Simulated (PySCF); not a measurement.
The vertical singlet excitations below were computed for one of the candidates. Theory: TDDFT B3LYP/def2-SVPD, vertical, gas phase, core orbitals frozen in the response (PySCF 2.14.0, density-fitted response routines). Geometries: GFN2-xTB, one conformer each.

| state | λ (nm) | f |
| --- | --- | --- |
| S1 | 177.4 | 0.0005 |
| S2 | 168.8 | 0.0078 |
| S3 | 164.4 | 0.0030 |
| S4 | 162.3 | 0.0021 |
| S5 | 161.1 | 0.015 |
| S6 | 160.2 | 0.0048 |
| S7 | 158.3 | 0.012 |
| S8 | 156.7 | 0.030 |

Triplets computed (Tamm–Dancoff): 6.79, 7.04, 7.26 eV.

Problem. Which structure fits? All have the formula CH9ClO2Si3.
A. `CO[SiH2]O[SiH2][SiH2]Cl`
B. `C[Si@@H](O[SiH3])O[SiH2]Cl`
C. `CO[Si@@H](O[SiH3])[SiH2]Cl`
D. `O[Si@H](O[SiH2][SiH3])CCl`

Solution. B. Its S1, at 6.99 eV, is the highest among the candidates; the nearest of the others has S1 at 6.14 eV. S1 is HOMO→LUMO (95%). Löwdin shares by element: HOMO oxygen 22% or more, carbon 19%, silicon 15% or more, hydrogen 12% or more (atoms not listed hold the other 32%); LUMO silicon 47%, hydrogen 9% or more (atoms not listed hold the other 44%). At the same level the other candidates give, for their lowest levels:
- `CO[Si@@H](O[SiH3])[SiH2]Cl`: 206 nm (f 0.010); 202 nm (f 0.018); 183 nm (f 0.000); 180 nm (f 0.004); 179 nm (f 0.007); T1 5.46 eV; HOMO -7.67, LUMO -0.69 eV
- `O[Si@@H](CCl)O[SiH2][SiH3]`: 202 nm (f 0.020); 190 nm (f 0.022); 184 nm (f 0.019); 180 nm (f 0.003); 178 nm (f 0.011); T1 5.67 eV; HOMO -7.76, LUMO -0.77 eV
- `CO[SiH2]O[SiH2][SiH2]Cl`: 208 nm (f 0.016); 191 nm (f 0.001); 189 nm (f 0.000); 182 nm (f 0.009); 180 nm (f 0.017); T1 5.42 eV; HOMO -7.80, LUMO -0.84 eV

Shape of the structure used: `[CH3:1][Si@@H:2]([O:3][SiH3:4])[O:5][SiH2:6][Cl:7]`: C1–Si2–O3–Si4 118°, C1–Si2–O5–Si6 -93°, Si2–O5–Si6–Cl7 54°.

Time and hardware: 4 timed runs behind this (TDDFT B3LYP/def2-SVPD; inputs of 16 atoms) took 96 s to 1.8 min of wall time each, on one thread of Arm Neoverse N1. The hosts were shared with other jobs, which can slow a run.
